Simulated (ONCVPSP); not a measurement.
Fr: one change to an ONCV potential, before and after

ONCVPSP 4.0.1 input, shortened (lines: element, Z, core and valence counts, functional; n l f; lmax; l rc ep ncon nbas qcut; lloc lpopt rc5 dvloc0; l nproj debl; icmod fcfact rcfact), PBEsol, scalar-relativistic:

```
  Fr 87.00   14    2  -116133      upf
    1    0    2.00
    2    0    2.00
    2    1    6.00
    3    0    2.00
    3    1    6.00
    3    2   10.00
    4    0    2.00
    4    1    6.00
    4    2   10.00
    4    3   14.00
    5    0    2.00
    5    1    6.00
    5    2   10.00
    6    0    2.00
    6    1    6.00
    7    0    1.00
    2
    0    4.00    0.00    4    8    1.40
    1    2.10    0.00    4    7    3.60
    2    4.30    0.12    4    7    2.40
    4    5    1.30   -1.00
    0    1    0.40
    1    2    2.50
    2    2    3.10
    3    4.00    1.00
```

In the d channel the program set the typed energies aside and used 0.050, 3.150 Ha.

Change: core correction Teter function, fcfact 4, rcfact 1.88.

Cutoffs: the cutoffs (Ha) at which the residual kinetic energy of the hardest occupied pseudo-wave falls to 1 and 0.1 mHa per electron; they do not see the model core or the augmentation charge, which bear on the density cutoff. Errors are all-electron minus pseudo energies relative to the spin-unpolarised reference configuration.

Task: How do hardness, ghosts and transferability respond?

Result: The potential gets neither clearly harder nor softer (18 Ha and 31 Ha → 18 Ha and 31 Ha); both files keep a bound ghost (d, s); of the 3 tests that both files solve, the error grows in 3 and shrinks in 0 by more than 15 % and 0.3 meV (median size 4.7 → 69.7 meV). A model core, the more so a compact one, raises the density cutoff, which this test does not measure.

| quantity | base | changed |
| --- | --- | --- |
| cutoff, loose | 18 Ha | 18 Ha |
| cutoff, tight | 31 Ha | 31 Ha |
| bound ghosts | s, d | s, d |
| GHOST(+) flags under 300 eV | p at 9.3 eV, d at 86.2 eV | p at 9.3 eV, d at 86.2 eV |
| tests with a reliable result | 3 of 4 | 3 of 4 |
| error for 6p6 7s0, meV [ΔE 3.97 eV] | +4.7 | -70 |
| error for 6p6 7s0.5, meV [ΔE 1.52 eV] | +1.1 | -11 |
| error for 6p5 7s1, meV [ΔE 16.32 eV] | -28 | -94 |
| s: phases at 4.05 bohr within 0.05 rad from the reference energy up to (Ha; the scan ends near 5) | 0.3 | 0.3 |
| p: phases at 2.14 bohr within 0.05 rad from the reference energy up to (Ha; the scan ends near 5) | 0.3 | 0.3 |
| d: phases at 4.35 bohr within 0.05 rad from the reference energy up to (Ha; the scan ends near 5) | 0.2 | 0.2 |
| rms error of d²Exc/dni dnj with the model core, mHa | 2.52 | 3.44 |

 A true bound ghost makes a file unfit for plane-wave use even where its test errors are small: the radial tests pick states by their node count and pass the ghost by.

Timing: of two timed runs behind this, the shorter needed 4.4 s of wall time and the longer 4.5 s, on one thread (processor not recorded).
